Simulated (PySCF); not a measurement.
# HAt: energy against distance

Set-up: PySCF, scalar-relativistic core potentials, basis sets H def2-SVP, At def2-SVP with ECP60. Energies in eV from H + At in their ground configurations at the same level. State: ¹Σ⁺ (singlet), closed shell.

All columns are PBE0. A positive dipole means H(−)At(+).

```json
{"R (Å)": "1.469", "E (eV)": "-2.297", "μ (D)": "-0.33", "Mulliken charge on H (basis-dependent)": "0.00", "HOMO (eV)": "-7.46", "LUMO (eV)": "0.44", "Mayer bond order": "1.01", "⟨S²⟩": "0.00"}
{"R (Å)": "1.537", "E (eV)": "-2.680", "μ (D)": "-0.28", "Mulliken charge on H (basis-dependent)": "0.03", "HOMO (eV)": "-7.44", "LUMO (eV)": "0.03", "Mayer bond order": "1.01", "⟨S²⟩": "0.00"}
{"R (Å)": "1.605", "E (eV)": "-2.898", "μ (D)": "-0.24", "Mulliken charge on H (basis-dependent)": "0.05", "HOMO (eV)": "-7.43", "LUMO (eV)": "-0.37", "Mayer bond order": "1.00", "⟨S²⟩": "0.00"}
{"R (Å)": "1.657", "E (eV)": "-2.978", "μ (D)": "-0.21", "Mulliken charge on H (basis-dependent)": "0.06", "HOMO (eV)": "-7.42", "LUMO (eV)": "-0.67", "Mayer bond order": "1.00", "⟨S²⟩": "0.00"}
{"R (Å)": "1.708", "E (eV)": "-3.001", "μ (D)": "-0.19", "Mulliken charge on H (basis-dependent)": "0.07", "HOMO (eV)": "-7.42", "LUMO (eV)": "-0.97", "Mayer bond order": "0.99", "⟨S²⟩": "0.00"}
{"R (Å)": "1.759", "E (eV)": "-2.979", "μ (D)": "-0.17", "Mulliken charge on H (basis-dependent)": "0.07", "HOMO (eV)": "-7.41", "LUMO (eV)": "-1.26", "Mayer bond order": "0.99", "⟨S²⟩": "0.00"}
{"R (Å)": "1.828", "E (eV)": "-2.894", "μ (D)": "-0.14", "Mulliken charge on H (basis-dependent)": "0.08", "HOMO (eV)": "-7.41", "LUMO (eV)": "-1.63", "Mayer bond order": "0.99", "⟨S²⟩": "0.00"}
{"R (Å)": "1.913", "E (eV)": "-2.722", "μ (D)": "-0.12", "Mulliken charge on H (basis-dependent)": "0.08", "HOMO (eV)": "-7.41", "LUMO (eV)": "-2.07", "Mayer bond order": "0.99", "⟨S²⟩": "0.00"}
{"R (Å)": "2.015", "E (eV)": "-2.454", "μ (D)": "-0.10", "Mulliken charge on H (basis-dependent)": "0.08", "HOMO (eV)": "-7.41", "LUMO (eV)": "-2.56", "Mayer bond order": "0.99", "⟨S²⟩": "0.00"}
{"R (Å)": "2.152", "E (eV)": "-2.039", "μ (D)": "-0.08", "Mulliken charge on H (basis-dependent)": "0.08", "HOMO (eV)": "-7.41", "LUMO (eV)": "-3.16", "Mayer bond order": "0.99", "⟨S²⟩": "0.00"}
```

A fit through these points gives, at Re = 1.707 Å, μ = -0.19 D and dμ/dR = 0.450 D/Å; the reduced mass is 1.003 u.

Task: How strong is the fundamental in the double-harmonic approximation, I = 42.26·(dμ/dR)²/μred km/mol?

Result: I = 42.26·(0.450)²/1.003 = 8.53 km/mol at PBE0.

These are scalar-relativistic numbers at best; spin–orbit coupling would shift them, the dissociation energy most.
